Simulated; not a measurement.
Species: Rb3+. Configuration: [Ar] 3d10 4s1 4p5 (not the ground configuration).

Calculated with a radial shooting solver on a logarithmic mesh with Libxc functionals: scalar-relativistic Kohn-Sham, PBE, spin-polarised, spherical densities, finite nucleus; open shells are filled with parallel spins first (spin-orbit coupling, left out, can overturn this in heavy ions); Fermi nuclear charge, rms radius 4.2036 fm.

Energy parts (hartree):
total: -2977.93142
kinetic: 3049.92354
electron-nucleus: -7132.15446
Hartree: 1203.89403
exchange-correlation: -99.59452

Orbitals (lengths in bohr, moments of r in powers of bohr; r(90%) holds 90 % of the orbital's charge):
orbital  occ.  eigenvalue (hartree)  r(90%)
1s up       1             -553.8668  0.0721
1s down     1             -553.8575  0.0721
2s up       1             -75.17692   0.275
2s down     1             -75.17091   0.275
2p up       3             -66.80208   0.253
2p down     3             -66.79432   0.253
3s up       1             -12.31608   0.758
3s down     1             -12.30393   0.757
3p up       3              -9.62875   0.789
3p down     3              -9.61538   0.787
3d up       5              -5.18402   0.853
3d down     5              -5.16823   0.849
4s up       1              -2.42056    2.01
4s down     0              -2.33172    2.03
4p up       3              -1.77876    2.29
4p down     2              -1.69499    2.33

The highest occupied level is 4p down at -46.123 eV. The configuration is held as typed, so some empty levels lie below it. Summed over all electrons, <r^2> = 22.18 bohr^2, which gives a Langevin (diamagnetic) susceptibility term of -17.6 x 10^-6 cm^3/mol. The density falls to 0.001 e/bohr^3 at r = 3.24 bohr. The electron density at the nucleus is 5.575e+04 e/bohr^3 (large components only).

Time and hardware: the calculation behind this took 0.17 s of wall time on one thread (processor not recorded).
